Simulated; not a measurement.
Correlation energies from several functionals, in hartree. Species: Cu [Ar] 3d10 4s1; Cs+ [Xe]; Be+ [He] 2s1; Th4+ [Rn]; Cm3+ [Rn] 5f7. Method: non-relativistic Kohn-Sham, exchange-only B88, spin-polarised, spherical densities, point nucleus; computed with a radial shooting solver on a logarithmic mesh with Libxc functionals. Every spin shell is full or empty, so the densities are truly spherical. Functionals are evaluated on that one density, not self-consistently.

functional,Cu,Cs+,Be+,Th4+,Cm3+
PW92,-2.5412,-5.2389,-0.17269,-9.2441,-10.021
VWN5,-2.5534,-5.2612,-0.17352,-9.2806,-10.061
PZ,-2.5363,-5.2397,-0.17190,-9.2557,-10.025
Wigner,-1.5119,-2.8919,-0.10846,-4.6798,-4.9809
Chachiyo,-2.5012,-5.1717,-0.16928,-9.1491,-9.9110
PBE,-1.3387,-2.9468,-0.053735,-5.4530,-5.9733
PBEsol,-1.5364,-3.3293,-0.068571,-6.0962,-6.6620
LYP,-1.3676,-2.7708,-0.061515,-4.7581,-5.1386
PW91,-1.4538,-3.1817,-0.061822,-5.8527,-6.4001
AM05,-2.3380,-4.8874,-0.15096,-8.7287,-9.4820
OP (B88),-1.3164,-2.6939,-0.068467,-4.6805,-5.0621
TPSS,-1.3413,-2.9487,-0.051946,-5.4506,-5.9704
r2SCAN,-1.3705,-2.9554,-0.050313,-5.4981,-6.0351
B95,-1.5965,-3.6060,-0.062044,-6.8354,-7.4812
Tao-Mo,-1.2751,-2.8491,-0.036968,-5.3374,-5.8593

Time and hardware: 5 timed runs behind this took 0.05 to 0.22 s of wall time each (median 0.15 s), on one thread (processor not recorded).
